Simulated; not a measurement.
Problem. Dipole-allowed excitations along the series with 86 electrons in [Rn]. Calculated with a radial shooting solver on a logarithmic mesh with Libxc functionals: scalar-relativistic Kohn-Sham, LDA (Slater exchange, Perdew-Wang correlation), spin-unpolarised, spherical densities, finite nucleus; Fermi nuclear charge, rms radius of each element as measured or else 0.836 A^(1/3) + 0.57 fm. Time-dependent linear response with the Hartree and adiabatic LDA kernel, continuum included through the Sternheimer equations, no spin-orbit coupling, so fine structure and intercombination lines are absent. Lines are the poles of the dipole polarisability below minus the highest occupied eigenvalue, found on a grid refined at the orbital gaps; the lowest seven at most are given, and weak or close lines can be missed. The first line takes the name of the lowest orbital gap if no other gap lies below it; otherwise a line is named after a gap within 0.6 % of it, if that gap stands alone.

| species | -e(HOMO) (eV) | lowest orbital gap (eV) | first line (eV) | f | strongest line (eV) | its f | static alpha (bohr^3) |
|---|---|---|---|---|---|---|---|
| Ac3+ | 41.465 | 6p-6d 20.384 | 21.103 (6p-7s) | 0.325 | 24.010 (unassigned) | 5.80 | 10.02 |
| Th4+ | 55.281 | 6p-6d 23.575 | 28.055 (unassigned) | 6.67 | the first | 6.67 | 7.683 |

Estimate the first line of Ra2+, its oscillator strength and the static polarisability.

Solution. 16.318 eV (6p-7s), f = 0.465, alpha = 13.76 bohr^3.

Run times: 3 timed runs behind this took 12 to 18 s of wall time each, on one thread (processor not recorded).
